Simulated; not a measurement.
Results of a calculation; reference values are marked as such.
All-electron atom: neutral roentgenium in [Rn] 5f14 6d10 7s1 (a chosen configuration; the ground configuration is not known). Level of theory: scalar-relativistic Kohn-Sham, OLYP, spin-unpolarised, spherical densities, finite nucleus; Fermi nuclear charge, rms radius 6.05 fm (estimated from 0.836 A^(1/3) + 0.57 fm) (a radial shooting solver on a logarithmic mesh with Libxc functionals).

Local quantities along the radius. ELF = 1/(1 + alpha^2) is the electron localisation function; alpha = (tau - tau_W)/tau_unif compares the Pauli kinetic energy density with that of the uniform gas; s = |grad rho|/(2 (3 pi^2)^(1/3) rho^(4/3)) is the reduced gradient; r v_xc is r times the local exchange-correlation potential (hartree bohr). tau is taken from the large components.

| r (bohr) | ELF | alpha | s | r v_xc |
|---|---|---|---|---|
| 0.0009876 | 1.000 | 0.01783 | 0.9673 | -0.1955 |
| 0.00115 | 1.000 | 0.02037 | 0.9124 | -0.2108 |
| 0.001349 | 0.999 | 0.02372 | 0.8633 | -0.2296 |
| 0.001571 | 0.999 | 0.02780 | 0.8245 | -0.2497 |
| 0.001843 | 0.999 | 0.03337 | 0.7917 | -0.2730 |
| 0.002146 | 0.998 | 0.04040 | 0.7678 | -0.2968 |
| 0.002518 | 0.997 | 0.05042 | 0.7503 | -0.3232 |
| 0.002932 | 0.996 | 0.06365 | 0.7408 | -0.3491 |
| 0.00344 | 0.993 | 0.08350 | 0.7382 | -0.3766 |
| 0.004005 | 0.988 | 0.1111 | 0.7424 | -0.4022 |
| 0.0047 | 0.977 | 0.1547 | 0.7534 | -0.4276 |
| 0.005471 | 0.955 | 0.2183 | 0.7685 | -0.4490 |
| 0.006421 | 0.906 | 0.3227 | 0.7855 | -0.4670 |
| 0.007475 | 0.815 | 0.4758 | 0.7957 | -0.4784 |
| 0.008772 | 0.663 | 0.7129 | 0.7871 | -0.4837 |
| 0.01021 | 0.498 | 1.004 | 0.7431 | -0.4846 |
| 0.01198 | 0.373 | 1.296 | 0.6452 | -0.4929 |
| 0.01406 | 0.334 | 1.413 | 0.5066 | -0.5303 |
| 0.01637 | 0.378 | 1.282 | 0.3809 | -0.5937 |
| 0.01921 | 0.498 | 1.005 | 0.3013 | -0.6682 |
| 0.02237 | 0.631 | 0.7653 | 0.2865 | -0.7394 |
| 0.02625 | 0.727 | 0.6127 | 0.3185 | -0.8121 |
| 0.03056 | 0.755 | 0.5698 | 0.3743 | -0.8710 |
| 0.03586 | 0.709 | 0.6411 | 0.4395 | -0.9110 |
| 0.04174 | 0.581 | 0.8487 | 0.4790 | -0.9204 |
| 0.04899 | 0.414 | 1.190 | 0.4472 | -0.9160 |
| 0.05703 | 0.348 | 1.369 | 0.3299 | -0.9548 |
| 0.06692 | 0.430 | 1.151 | 0.2127 | -1.050 |
| 0.07791 | 0.588 | 0.8369 | 0.1994 | -1.153 |
| 0.09143 | 0.690 | 0.6706 | 0.2696 | -1.248 |
| 0.1064 | 0.663 | 0.7132 | 0.3636 | -1.293 |
| 0.1249 | 0.494 | 1.012 | 0.4198 | -1.269 |
| 0.1454 | 0.345 | 1.377 | 0.3376 | -1.252 |
| 0.1706 | 0.404 | 1.216 | 0.1844 | -1.348 |
| 0.1986 | 0.596 | 0.8235 | 0.1748 | -1.472 |
| 0.2331 | 0.702 | 0.6509 | 0.2844 | -1.566 |
| 0.2714 | 0.649 | 0.7349 | 0.4273 | -1.556 |
| 0.3185 | 0.427 | 1.159 | 0.5205 | -1.412 |
| 0.3737 | 0.290 | 1.563 | 0.3745 | -1.325 |
| 0.4351 | 0.440 | 1.129 | 0.2058 | -1.428 |
| 0.5106 | 0.630 | 0.7659 | 0.2410 | -1.536 |
| 0.5944 | 0.637 | 0.7542 | 0.3498 | -1.573 |
| 0.6975 | 0.539 | 0.9253 | 0.4477 | -1.519 |
| 0.812 | 0.449 | 1.108 | 0.4820 | -1.429 |
| 0.9529 | 0.447 | 1.113 | 0.4695 | -1.370 |
| 1.109 | 0.510 | 0.9797 | 0.4752 | -1.342 |
| 1.302 | 0.555 | 0.8946 | 0.5257 | -1.305 |
| 1.516 | 0.543 | 0.9182 | 0.6000 | -1.245 |
| 1.779 | 0.493 | 1.014 | 0.6953 | -1.163 |
| 2.07 | 0.436 | 1.137 | 0.8141 | -1.072 |
| 2.43 | 0.368 | 1.309 | 1.000 | -0.9530 |
| 2.829 | 0.288 | 1.572 | 1.273 | -0.7968 |
| 3.319 | 0.190 | 2.064 | 1.698 | -0.6139 |
| 3.864 | 0.106 | 2.908 | 2.284 | -0.5182 |
| 4.535 | 0.046 | 4.572 | 3.238 | -0.5281 |
| 5.279 | 0.016 | 7.805 | 4.809 | -0.5553 |
| 6.195 | 0.004 | 15.89 | 7.979 | -0.4878 |
| 7.212 | 0.001 | 37.22 | 14.05 | -0.3571 |
| 8.464 | 0.000 | 112.5 | 27.97 | -0.2189 |

On this mesh the ELF has minima near r = 0.014, 0.057, 0.15, 0.37, 0.95 bohr, which separate the shells, and maxima near 0.031 (0.75), 0.091 (0.69), 0.23 (0.70), 0.59 (0.64), 1.3 (0.56).

Timing: the calculation behind this took 0.25 s of wall time on one thread (processor not recorded).
